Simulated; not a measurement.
# Reading a saddle point

A first-order saddle point of CH₁₀OSi₂, closed shell, PBE0-D4/def2-TZVP, with one imaginary mode of 1059i cm⁻¹:

```xyz
14
angstrom
Si -0.5376 0.0462 -0.7681
H -0.5563 1.7134 -0.3370
H 0.0309 -1.3581 -0.8294
H -0.3554 0.4634 -2.1878
C -2.2921 -0.2321 -0.1877
H 0.3570 1.3663 0.3553
O 0.7773 0.3823 0.5464
Si 2.3099 -0.2501 0.8265
H -2.2956 -0.3858 0.8953
H -2.9307 0.6244 -0.4080
H -2.7085 -1.1300 -0.6509
H 3.0157 -0.4387 -0.4617
H 3.0216 0.7381 1.6695
H 2.1635 -1.5392 1.5376
```

Basis: def2-TZVPP and def2-QZVPP; cores frozen in the correlated methods. Extrapolation: Hartree–Fock as exp(−7.88 √X), correlation as X^−2.97.

**Question.** Which contacts change along the imaginary mode, and what lies on either side? (A judgement: the text doesn't fix the answer.)

**Answer.** By the calculation: The step is CH₆Si ([CH3][SiH3]) + SiH₄O ([OH][SiH3]) → CH₈OSi₂ ([CH3][SiH2][O][SiH3]) + H₂, with the molecules in contact on both sides. Shortening one way: Si1–O7, H2–H6; lengthening the same way: Si1–H2, H6–O7.
| pair | one side (Å) | saddle (Å) | other side (Å) |
| --- | --- | --- | --- |
| Si1–O7 | 3.44 | 1.89 | 1.64 |
| H2–H6 | 2.05 | 1.20 | 0.75 |
| Si1–H2 | 1.50 | 1.72 | 4.36 |
| H6–O7 | 0.96 | 1.09 | 2.72 |

**Question.** Which side is lower, and how far does the saddle lie above each? (An estimate is asked for; the value comes from the calculation.)

**Answer.** Computed: The side with Si1–O7, H2–H6 short is lower by 87.1 kJ/mol; the saddle lies 249.7 kJ/mol above it and 162.7 kJ/mol above the other (CCSD(T) at an estimated basis limit (MP2 extrapolated from triple and quadruple zeta, plus CCSD(T) − MP2 in triple zeta); electronic energies).

The T1 diagnostic stays at or below 0.012.

Labels in which every atom is bracketed show which atoms are joined, not bond orders.

For scale, one of the runs: CCSD(T)/def2-TZVPP, 286 basis functions, launched by `dft run in.yaml --threads 8 --pin off --events-out ev --progress --plain --max-ram 19148MiB`. Hardware: 8 CPU threads of an Arm Neoverse V1, shared host. Wall time 2 min; peak host memory 8.3 GiB.
